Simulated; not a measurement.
All-electron atom: Bh+ in [Rn] 5f14 6d4 7s2. Calculated with a radial shooting solver on a logarithmic mesh with Libxc functionals: scalar-relativistic Kohn-Sham, LDA (Slater exchange, VWN5 correlation), spin-polarised, spherical densities, finite nucleus; open shells are filled with parallel spins first (spin-orbit coupling, left out, can overturn this in heavy ions); Fermi nuclear charge, rms radius 5.97 fm (estimated from 0.836 A^(1/3) + 0.57 fm); hard spherical wall at 8 bohr.

Radial electron density D(r) = 4 pi r^2 rho(r):

| r (bohr) | D(r) (e/bohr) | spin D(r) |
|---|---|---|
| 0.002197 | 106.6 | -0.0000317 |
| 0.002578 | 119.8 | -0.0000430 |
| 0.003002 | 132.0 | -0.0000588 |
| 0.003495 | 143.3 | -0.0000820 |
| 0.004101 | 153.3 | -0.000119 |
| 0.004774 | 160.3 | -0.000170 |
| 0.005558 | 164.1 | -0.000245 |
| 0.006522 | 164.1 | -0.000356 |
| 0.007593 | 160.5 | -0.000500 |
| 0.008839 | 154.2 | -0.000683 |
| 0.01037 | 146.6 | -0.000897 |
| 0.01208 | 141.1 | -0.00107 |
| 0.01406 | 140.2 | -0.00108 |
| 0.0165 | 147.0 | -0.000634 |
| 0.01921 | 161.5 | 0.000698 |
| 0.02236 | 181.8 | 0.00368 |
| 0.02624 | 203.9 | 0.00982 |
| 0.03054 | 218.1 | 0.0199 |
| 0.03556 | 219.7 | 0.0355 |
| 0.04173 | 207.1 | 0.0582 |
| 0.04858 | 188.5 | 0.0839 |
| 0.05655 | 175.6 | 0.108 |
| 0.06637 | 179.4 | 0.121 |
| 0.07726 | 197.9 | 0.111 |
| 0.08994 | 215.8 | 0.0738 |
| 0.1056 | 214.2 | 0.0179 |
| 0.1229 | 188.9 | -0.0185 |
| 0.1431 | 158.1 | -0.00165 |
| 0.1679 | 145.6 | 0.0819 |
| 0.1954 | 156.7 | 0.173 |
| 0.2275 | 167.5 | 0.192 |
| 0.267 | 152.5 | 0.103 |
| 0.3108 | 115.2 | 0.00578 |
| 0.3618 | 80.16 | 0.0430 |
| 0.4246 | 64.89 | 0.254 |
| 0.4943 | 65.30 | 0.431 |
| 0.5755 | 64.47 | 0.367 |
| 0.6753 | 55.12 | 0.0755 |
| 0.7862 | 42.45 | -0.0868 |
| 0.9153 | 31.38 | 0.178 |
| 1.074 | 22.74 | 0.931 |
| 1.25 | 16.39 | 1.79 |
| 1.456 | 11.31 | 2.39 |
| 1.708 | 7.369 | 2.53 |
| 1.989 | 4.901 | 2.21 |
| 2.315 | 3.292 | 1.65 |
| 2.717 | 2.100 | 1.02 |
| 3.163 | 1.246 | 0.538 |
| 3.682 | 0.6362 | 0.233 |
| 4.321 | 0.2538 | 0.0749 |
| 5.03 | 0.08309 | 0.0191 |
| 5.856 | 0.02025 | 0.00341 |
| 6.872 | 0.002687 | 0.000311 |

D(r) has 5 maxima, at r = 0.00602, 0.0336, 0.0967, 0.229, 0.527 bohr, and minima at 0.0133, 0.0593, 0.167, 0.449 bohr, inside which lie 1.78, 10.57, 30.38, 63.15 electrons.

The run behind this needed 0.37 s of wall time on one thread (processor not recorded).
